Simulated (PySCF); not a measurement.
C5H12O2Si.
Bonds: C1–C2, C2–Si3, Si3–O4, O4–C5, C5–C6, C6–C7, C7–O8, Si3–O8. Hydrogens: H9, H10, H11 on C1; H12, H13 on C2; H14 on Si3; H15, H16 on C5; H17, H18 on C6; H19, H20 on C7.

Definitions: NICS(0) = −σiso at the ring centroid; NICS(1) = −σiso and NICS(1)zz = −σzz at ±1 Å along the ring normal z. Level: GIAO PBE0/pcSseg-1 (PySCF, non-relativistic, gas phase) on the GFN2-xTB geometry, one conformer.

Ring bond lengths (Å), with Mayer bond orders in brackets: Si3–O4 1.635 (0.96), O4–C5 1.402 (0.89), C5–C6 1.525 (1.03), C6–C7 1.525 (1.03), C7–O8 1.402 (0.89), O8–Si3 1.635 (0.96).

Question: Give the NICS values of each ring in ppm.

Answer: 
```json
{"ring": "Si3–O4–C5–C6–C7–O8", "type": "6-membered ring with 2 O and Si; formal bonds all single", "NICS(0)": "-1.6", "NICS(1), two faces": "-0.3 / -1.6", "NICS(1)zz, two faces": "2.1 / 3.5", "rms pucker (Å)": "0.20", "centre to ring atoms, mean (Å)": "1.48"}
```

Question: What do they say, and how far can they be read as aromaticity?

Answer: 
- Si3–O4–C5–C6–C7–O8: mean NICS(1)zz 2.8 ppm, near zero. Si3, C5, C6, C7 have four or more neighbours, and the NICS criterion for π rings isn't applied.

Question: What are the shieldings of the ring atoms and their hydrogens in the same run (means over atoms taken as equivalent)?

Answer: 
```
   atoms                 environment  σ isotropic (ppm)  principal values of the symmetric part, first atom (ppm)
     Si3        oxygen-bound silicon              366.8                                       318.7, 368.1, 413.7
 O4 (×2)          silyl ether oxygen              289.7                                       233.3, 292.0, 344.0
 C5 (×2)  sp3 carbon bound to oxygen              119.6                                        97.5, 110.3, 150.9
      C6             ring CH2 carbon              150.3                                       138.7, 150.9, 161.2
     H14               Si–H hydrogen              26.65                                          23.5, 23.7, 32.7
H15 (×2)          methylene hydrogen              27.30                                          22.3, 26.5, 33.1
H16 (×2)          methylene hydrogen              27.52                                          23.1, 26.3, 33.2
     H17          methylene hydrogen              29.52                                          27.3, 27.7, 33.6
     H18          methylene hydrogen              30.44                                          26.6, 27.4, 37.2
```

Timing: the PBE0/pcSseg-1 NMR shielding run behind this (20 atoms in its input) needed 62 s of wall time on one thread of Arm Neoverse N1, with a peak memory of 0.92 GiB. The host was shared, so the time is rough.
